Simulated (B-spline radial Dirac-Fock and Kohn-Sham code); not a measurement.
## Electron-impact ionisation of Cm

System: the Cm atom, [Rn] 5f7 6d1 7s2.

Method: the relativistic binary-encounter-Bethe (RBEB) model with Dirac-Fock orbital kinetic energies; direct ionisation only. Computed with a B-spline atomic structure program. For shells bound by less than 100 eV the term U + B of the denominator is divided by n when n is 3 or more, and by 2 for n = 1, 2 in singly charged ions. Excitation-autoionisation and multiple ionisation are left out; it is a semi-empirical estimate, least reliable for totals near the maximum.

Orbital inputs (open shells are filled statistically over j, and the NIST value is set on the highest orbital of the configuration average):

```csv
subshell,N,B (eV),source of B,U (eV)
1s,2,128241.0,tabulated edge,199515.9
2s,2,24526.0,tabulated edge,50427.1
2p1/2,2,23651.0,tabulated edge,50289.2
2p3/2,4,18970.0,tabulated edge,30286.2
3s,2,6337.0,tabulated edge,16109.7
3p1/2,2,5937.0,tabulated edge,15908.8
3p3/2,4,4838.0,tabulated edge,10848.6
3d3/2,4,4224.0,tabulated edge,10613.5
3d5/2,6,4009.0,tabulated edge,9718.2
4s,2,1684.0,tabulated edge,5554.7
4p1/2,2,1498.0,tabulated edge,5374.5
4p3/2,4,1207.0,tabulated edge,3866.3
4d3/2,4,916.0,tabulated edge,3592.0
4d5/2,6,862.0,tabulated edge,3317.6
4f5/2,6,484.0,tabulated edge,2920.8
4f7/2,8,470.0,tabulated edge,2827.4
5s,2,383.0,tabulated edge,1726.7
5p1/2,2,313.0,tabulated edge,1592.0
5p3/2,4,229.0,tabulated edge,1158.3
5d3/2,4,145.4,Dirac-Fock −ε,931.1
5d5/2,6,134.0,Dirac-Fock −ε,854.5
5f5/2,3,14.61,Dirac-Fock −ε,438.5
5f7/2,4,13.22,Dirac-Fock −ε,415.2
6s,2,67.22,Dirac-Fock −ε,406.5
6p1/2,2,42.45,Dirac-Fock −ε,330.7
6p3/2,4,29.38,Dirac-Fock −ε,214.6
6d3/2,0.4,6.28,NIST ionisation energy + computed splitting,71.42
6d5/2,0.6,5.99,NIST ionisation energy,61.54
7s,2,5.99,NIST ionisation energy,38.85
```

Inner-shell cross sections in barn (the model is not trusted for the total of d- and f-block atoms):

```tsv
T (eV)	K	L1	L2	L3	M4	M5
5000	–	–	–	–	316	722
10000	–	–	–	–	1680	2970
15000	–	–	–	–	2130	3650
20000	–	–	–	5.26	2260	3820
30000	–	6.06	7.75	55.2	2240	3730
50000	–	23.1	25.7	107	1990	3270
100000	–	37.1	39.8	135	1550	2510
200000	0.586	41.3	43.9	136	1190	1910
300000	1.30	42.2	44.5	133	1050	1690
1e+06	3.55	47.6	49.9	140	923	1480
```
